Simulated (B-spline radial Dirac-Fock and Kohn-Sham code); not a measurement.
## X-ray scattering factor of Bh³¹⁺

System: bohrium as Bh³¹⁺, configuration [Xe] 4f14 5d8 (predicted ground configuration).

Level of theory: Dirac-Fock densities; a radial atomic solver. f₀ is the Fourier transform of the spherical electron density, S the Waller-Hartree incoherent function, and s = sin θ/λ.

```
s (Å⁻¹)      f₀       S
      0  76.000   0.000
   0.05  75.844   0.127
    0.1  75.378   0.502
   0.15  74.614   1.109
    0.2  73.569   1.921
   0.25  72.267   2.905
    0.3  70.736   4.026
   0.35  69.008   5.247
    0.4  67.118   6.535
   0.45  65.100   7.861
    0.5  62.992   9.201
    0.6  58.637  11.865
    0.7  54.297  14.457
    0.8  50.155  16.962
    0.9  46.332  19.388
      1  42.886  21.732
    1.1  39.822  23.983
    1.2  37.111  26.121
    1.4  32.552  29.995
    1.6  28.812  33.319
    1.8  25.616  36.193
      2  22.845  38.756
    2.5  17.653  44.370
      3  14.618  49.225
    3.5  12.797  53.346
      4  11.371  56.661
      5   8.754  61.295
      6   6.751  64.393
```

f₀ starts at the number of electrons, 76, and has fallen to half at s ≈ 1.17 Å⁻¹. The sum of ⟨r²⟩ over the electrons is 8.506 bohr².

Values without a named source are computed, but for edge energies of neutral atoms, which are taken from tables.
